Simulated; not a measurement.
U LXXXVII, 6 electrons, occupied as [He] 2s2 2p2. All-electron calculation, scalar-relativistic Kohn-Sham, LDA (Slater exchange, VWN5 correlation), spin-polarised, spherical densities, finite nucleus; open shells are filled with parallel spins first (spin-orbit coupling, left out, can overturn this in heavy ions); Fermi nuclear charge, rms radius 5.8571 fm. Program: a radial shooting solver on a logarithmic mesh with Libxc functionals.

Unscreened Slater integrals over Kohn-Sham orbitals (eV). They are taken over the spin-up orbitals.

integral    value
F0(2p,2p)  482.53
F2(2p,2p)  227.54
F0(2p,2s)  457.25
G1(2p,2s)  264.69
F0(2p,1s)  659.22
G1(2p,1s)  127.59
F0(2s,2s)  442.42
F0(2s,1s)  633.21
G0(2s,1s)  69.733
F0(1s,1s)  1917.0

Derived for the open shells (J is the average intra-shell exchange parameter used in DFT+U). 2p: J = F2/5 = 45.51 eV.

Cost: the calculation behind this took 0.06 s of wall time on one thread (processor not recorded).
